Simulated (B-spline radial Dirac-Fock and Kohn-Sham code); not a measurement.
## Hs⁴⁺: non-radiative channels of the N5 vacancy

System: hassium as Hs⁴⁺, configuration [Rn] 5f14 6d4 (predicted ground configuration).

The run's input, task.json:

```json
{"items": [{
  "Z": 108,
  "q": 4,
  "cfg": [[1, 0, 2], [2, 0, 2], [2, 1, 6], [3, 0, 2], [3, 1, 6], [3, 2, 10], [4, 0, 2], [4, 1, 6], [4, 2, 10], [4, 3, 14], [5, 0, 2], [5, 1, 6], [5, 2, 10], [5, 3, 14], [6, 0, 2], [6, 1, 6], [6, 2, 4]],
  "A": 269,
  "rrms": 5.9666,
  "do": ["binding", "quiet", "decay"],
  "holes": ["K", "L1", "L2", "L3", "M1", "M2", "M3", "M4", "M5", "N1", "N2", "N3", "N4", "N5", "N6", "N7"]
}]}
```

Launch: `python xray_run.py task.json out`

The computed values come from a radial finite-basis atomic code: one-electron (LDA, Dirac) transition rates at Dirac-Fock energies. Kinetic energies are configuration averages from the vacuum level; the two-hole energies are estimated from single-hole states.

| transition | kinetic energy (eV) | width (meV) | share (%) |
| --- | --- | --- | --- |
| N5-N7O3 | 27.16 | 905 | 13.0 |
| N5-N6O4 | 151.6 | 64.5 | 0.9 |
| N5-N6O5 | 175.8 | 810 | 11.6 |
| N5-N7O4 | 179.4 | 973 | 14.0 |
| N5-N7O5 | 204.2 | 1610 | 23.1 |
| N5-O1O3 | 206.3 | 26.8 | 0.4 |
| N5-O2O3 | 307.0 | 27.2 | 0.4 |
| N5-N7P1 | 324.5 | 225 | 3.2 |
| N5-N7P2 | 362.3 | 212 | 3.0 |
| N5-O1O5 | 380.1 | 104 | 1.5 |
| N5-N7O6 | 384.3 | 158 | 2.3 |
| N5-N7O7 | 389.4 | 228 | 3.3 |
| N5-N7P3 | 396.9 | 152 | 2.2 |
| N5-N6P5 | 414.5 | 28.2 | 0.4 |
| N5-N7P4 | 440.1 | 40.9 | 0.6 |
| N5-N7P5 | 442.6 | 63.5 | 0.9 |
| N5-O2O5 | 482.4 | 106 | 1.5 |
| N5-O1O6 | 559.1 | 38.1 | 0.5 |
| N5-O1O7 | 563.7 | 59.2 | 0.8 |
| N5-O3O5 | 647.5 | 131 | 1.9 |
| N5-O4O5 | 797.0 | 139 | 2.0 |
| N5-O5O5 | 821.4 | 153 | 2.2 |
| N5-O5O6 | 1000.1 | 147 | 2.1 |
| N5-O5O7 | 1006.0 | 175 | 2.5 |

Coster-Kronig rates are the weakest part of this model and often come out 1.5 to 2.5 times too large. The listed channels hold 94 % of the non-radiative rate. Summed by principal shells, of 6.97 eV in all: NNO 68.8 %, NOO 18.0 %, NNP 11.1 %, NOP 2.0 %.
